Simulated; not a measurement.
`CN[SiH](Cl)Cl` + `C=C[SiH2][S][GeH3]` → `C=C[SiH2]S[SiH](Cl)Cl` + `C[NH][GeH3]`  (redistribution)

Calculated with an electronic-structure code (gas phase, PBE0-D4/def2-TZVP geometries, no zero-point term in ΔE). CCSD(T)/CBS is the MP2 limit (def2-TZVPP, def2-QZVPP) plus CCSD(T) − MP2 in def2-TZVPP, frozen cores. Functionals use def2-TZVPP. B3LYP here is the variant with VWN-RPA as its local correlation; programs differ in this. For Ge outer-core shells are correlated without core-valence functions, which leaves a few kJ/mol of doubt a bond. Scalar relativity is left out up to krypton. One conformer a species, not always the lowest.

(1) Is it downhill or uphill in electronic energy at CCSD(T)/CBS, and by how much? (Estimate.)

(2) What do these levels give: PBE-D4, r2SCAN-D4, B3LYP-D4, ωB97X-V, r2SCAN, PBE0, B3LYP, HF/def2-TZVPP, MP2/def2-TZVPP, CCSD/def2-TZVPP, CCSD(T)/def2-TZVPP, HF/def2-QZVPP? (Best estimate.)

Largest T1 diagnostic among the species: 0.012.

## Answers

(1) The program gave: Uphill: ΔE = +54.5 kJ/mol.

(2) The program gave: PBE-D4 50.2, r2SCAN-D4 55.5, B3LYP-D4 54.3, ωB97X-V 55.0, r2SCAN 56.9, PBE0 58.3, B3LYP 61.0, HF/def2-TZVPP 67.9, MP2/def2-TZVPP 52.6, CCSD/def2-TZVPP 58.1, CCSD(T)/def2-TZVPP 55.5, HF/def2-QZVPP 68.3 kJ/mol.

In def2-TZVPP, CCSD(T) changes the Hartree–Fock value by −12.4 kJ/mol (the triples alone add −2.6 kJ/mol) and MP2 changes it by −15.3 kJ/mol. The D4 term adds −6.8 kJ/mol with B3LYP and −4.2 kJ/mol with PBE0; it sums over pairs of atoms, weighted by their polarisabilities, and B3LYP, whose exchange is more repulsive, gets the larger term.

Wall times of runs on species here (10 to 13 atoms): PBE0-D4/def2-TZVPP single point (4 runs), 2.5 to 4 s each on 2 to 4 threads, plus one NVIDIA H100 GPU for 2 of the runs; PBE0-D4/def2-TZVP vibrational analysis (3 runs), 61 s to 2.8 min each on 2 to 4 threads, plus one NVIDIA H100 GPU for one of the runs. They ran on AMD EPYC 7R13 or Intel Xeon Platinum 8488C (where recorded). Some hosts and some GPUs were shared with other jobs. The program was a development build.
